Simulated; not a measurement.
Gas-phase electronic energies from the program, PBE0-D4/def2-TZVP geometries. CCSD(T)/CBS is the MP2 limit (def2-TZVPP, def2-QZVPP) plus CCSD(T) − MP2 in def2-TZVPP, frozen cores. This one scheme is used for every species. DFT in def2-TZVPP. B3LYP here is the variant with VWN-RPA as its local correlation; programs differ in this. One conformer a species, not always the lowest.

Consider the substitution at a C–B bond: `CBC(O)(F)F` + CH₃OH → `COC(O)(F)F` + `BC`.

`CBC(O)(F)F`:

```xyz
11

C    -1.607   -0.232   -0.176
B    -0.138    0.026   -0.555
C     1.046   -0.017    0.518
O     1.826    1.108    0.511
F     1.821   -1.124    0.243
F     0.638   -0.163    1.794
H    -2.338    0.196   -0.862
H    -1.850    0.016    0.858
H    -1.717   -1.328   -0.255
H     0.222    0.236   -1.679
H     2.097    1.283   -0.396
```

CH₃OH:

```xyz
6

C     0.022   -0.128    0.332
O    -0.119    0.847   -0.676
H    -0.020    0.393    1.289
H     0.984   -0.654    0.273
H    -0.785   -0.870    0.312
H    -0.082    0.411   -1.529
```

`COC(O)(F)F`:

Cartesian coordinates in Å:
```
C 1.276 0.384 -0.458
O -0.146 0.381 -0.523
C -0.783 -0.267 0.479
O -2.114 -0.224 0.290
F -0.345 -1.555 0.562
F -0.511 0.270 1.682
H 1.618 0.842 0.472
H 1.610 0.981 -1.303
H 1.671 -0.630 -0.542
H -2.277 -0.182 -0.658
```

`BC`:

Cartesian coordinates in Å:
```
B -0.569 0.656 -0.136
C 0.483 -0.447 0.135
H -1.420 0.907 0.670
H -0.597 1.237 -1.184
H 0.694 -0.640 1.188
H -0.004 -1.363 -0.245
H 1.413 -0.351 -0.429
```

**Question.** Is it downhill or uphill in electronic energy at CCSD(T)/CBS, and by how much? (Best estimate.)

**Answer.** The program gave: Nearly level: ΔE = -0.1 kJ/mol.

**Question.** What do these levels give: B3LYP-D4, B3LYP, CCSD(T)/def2-TZVPP, HF/def2-QZVPP, HF/CBS(def2), CCSD/CBS(def2)? (Best estimate.)

**Answer.** The program gave: B3LYP-D4 1.4, B3LYP 1.2, CCSD(T)/def2-TZVPP -5.6, HF/def2-QZVPP -23.9, HF/CBS(def2) -23.9, CCSD/CBS(def2) -1.2 kJ/mol.

Largest T1 diagnostic among the species: 0.013.

In def2-TZVPP, CCSD(T) changes the Hartree–Fock value by +18.8 kJ/mol (the triples alone add +1.2 kJ/mol) and MP2 changes it by +20.0 kJ/mol. From PBE to PBE0 (25 % exact exchange), in def2-TZVPP and without D4, ΔE moves by −9.8 kJ/mol.

Wall-clock times of runs on species here (6 to 11 atoms): PBE0-D4/def2-TZVPP single point (4 runs), 1.2 to 2.9 s each on 2 to 4 threads; B3LYP-D4/def2-TZVPP single point (4 runs), 1.6 to 4.5 s each on 2 to 4 threads; PBE0-D4/def2-TZVP relaxation (4 runs), 6 to 95 s each on 2 to 4 threads; PBE0-D4/def2-TZVP vibrational analysis (3 runs), 29 s to 2.5 min each on 2 to 4 threads; CCSD(T)/def2-QZVPP single point (2 runs), 6.5 to 87 s each on 2 threads, plus one NVIDIA H100 GPU for one of the runs; CCSD(T)/def2-TZVPP single point (4 runs), 6.5 s to 4.6 min each on 2 to 4 threads. They ran on Arm Neoverse V1 or Arm Neoverse V2 (where recorded). Some hosts and some GPUs were shared, and the program was a development build.
